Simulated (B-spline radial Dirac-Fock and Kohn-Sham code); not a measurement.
## Auger decay of the N5 hole in Am

System: atomic americium, configuration [Rn] 5f7 7s2.

The computed values come from a radial finite-basis atomic code: independent-particle radiative and Coulomb Auger rates from relativistic LDA hole-state orbitals, with Dirac-Fock energies. Kinetic energies are configuration averages from the vacuum level; the two-hole energies are estimated from single-hole states.

```tsv
transition	kinetic energy (eV)	width (meV)	share (%)
N5-N6O2	50.63	56.3	0.9
N5-N7O2	63.46	896	14.4
N5-N6O3	119.5	108	1.7
N5-N7O3	132.7	807	13.0
N5-O1O3	214.0	22.1	0.4
N5-N6O4	230.5	52.5	0.8
N5-N6O5	240.8	729	11.7
N5-N7O4	243.3	784	12.6
N5-N7O5	254.0	1400	22.5
N5-O2O3	285.0	24.8	0.4
N5-N7P1	317.5	159	2.6
N5-O1O5	332.3	92.9	1.5
N5-N7P2	341.6	137	2.2
N5-N7P3	353.4	111	1.8
N5-N7O6	368.8	26.0	0.4
N5-N7O7	370.2	50.7	0.8
N5-N7Q1	376.4	19.5	0.3
N5-O2O5	404.7	83.3	1.3
N5-O3O5	473.9	110	1.8
N5-O4O5	581.9	109	1.8
N5-O5O5	592.4	122	2.0
N5-O5O6	705.6	40.8	0.7
N5-O5O7	707.2	48.8	0.8
```

Coster-Kronig rates are the weakest part of this model and often come out 1.5 to 2.5 times too large. The listed channels hold 96 % of the non-radiative rate. Summed by principal shells, of 6.21 eV in all: NNO 79.2 %, NOO 12.4 %, NNP 7.1 %, NOP 0.9 %, NNQ 0.3 %.
